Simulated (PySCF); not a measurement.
An unknown is described by computed data only.

Formula: C8H20AlNO.

| Property | Result |
| --- | --- |
| UV, first state | lowest singlet excitation: 6.31 eV (196 nm, f = 0.078) [TDDFT CAM-B3LYP/def2-SVPD] |
| XPS | C1s 288.8 (×2), C1s 290.1 (×2), C1s 291.4, C1s 291.7, C1s 291.9 (×2), N1s 406.1, O1s 536.0, Al1s 1565.0 eV [ΔSCF SCAN, pcX-2 on the ionised atom, pcseg-1 elsewhere, spin-free X2C] |
| Rotational structure | rotational constants A, B, C: 1.151, 0.804, 0.727 GHz [PBE0-D3(BJ)/def2-SVP] |
| 1H NMR | chemical shifts (computed TMS as zero) by class: 2.35 (6 H), 2.26 (2 H), 1.20 (6 H), -0.84 (6 H) ppm [GIAO B3LYP/pcSseg-1 (pcSseg-2 on Al)] |
| 13C NMR | chemical shifts (computed TMS as zero) by class: 72.8 (1 C), 71.5 (1 C), 47.7 (2 C), 35.8 (2 C), -13.2 (2 C) ppm [GIAO B3LYP/pcSseg-1 (pcSseg-2 on Al)] |
| Dipole | 4.68 D [CAM-B3LYP/def2-SVPD] |

Gas-phase values; electronic properties from PySCF, density fitting. Levels stand in brackets. NMR shifts are as computed; neighbouring signals can stand in another order in a measured spectrum. Isolated species at its PBE0-D3(BJ)/def2-SVP geometry (one conformer only). NMR classes are plain means over equivalent atoms (diastereotopic ones count apart unless rotation or inversion swaps them), as if these changed places fast.

Question: Give a SMILES that accounts for the data.

Answer: 8 carbons fall into 5 classes; from least to most shielded: carbon bonded to C, N and 2 H (72.8 ppm), carbon bonded to 3 C and O (71.5 ppm), carbon bonded to N and 3 H (47.7 ppm, 2 C), carbon bonded to C and 3 H (35.8 ppm, 2 C, up to 2.6 ppm apart in this geometry), carbon bonded to Al and 3 H (-13.2 ppm, 2 C, up to 2.2 ppm apart in this geometry). Hydrogen classes from least to most shielded: 6 H on 2 like atoms (carbon bonded to N and 3 H) (2.35 ppm, a mean of values up to 1.7 ppm apart in this geometry), 2 H on a carbon bonded to C, N and 2 H (2.26 ppm), 6 H on 2 like atoms (carbon bonded to C and 3 H) (1.20 ppm, a mean of values up to 0.5 ppm apart in this geometry), 6 H on 2 like atoms (carbon bonded to Al and 3 H) (-0.84 ppm). The core levels belong to: C1s 288.8 eV, carbon bonded to Al and 3 H; C1s 290.1 eV, carbon bonded to C and 3 H; C1s 291.4 eV, carbon bonded to C, N and 2 H; C1s 291.7 eV, carbon bonded to 3 C and O; C1s 291.9 eV, carbon bonded to N and 3 H; N1s 406.1 eV, nitrogen bonded to Al and 3 C; O1s 536.0 eV, oxygen bonded to Al and C; Al1s 1565.0 eV, aluminium bonded to 2 C, N and O. One atom of each topological class was ionised and stands for its class. The optimised geometry has point group C1 and is an asymmetric top. Structure: AlMe2(dmamp) (`CC1(C)C[N](C)(C)->[Al]([CH3])([CH3])[O]1`). The assignments are read from this structure; whether some other isomer fits the data as well wasn't checked.

Timing: 4 timed runs behind this (inputs of 31 atoms) took 60 s to 4 min of wall time each, on 2 threads of AMD EPYC 7B13. Of these: B3LYP/pcSseg-1 Al:pcSseg-2 NMR shielding, 60 s; TDDFT CAM-B3LYP/def2-SVPD, 2.8 min; PBE0-D3(BJ)/def2-SVP geometry optimisation, 4 min. Each time covers all that its run computed. The hosts were shared with other jobs.
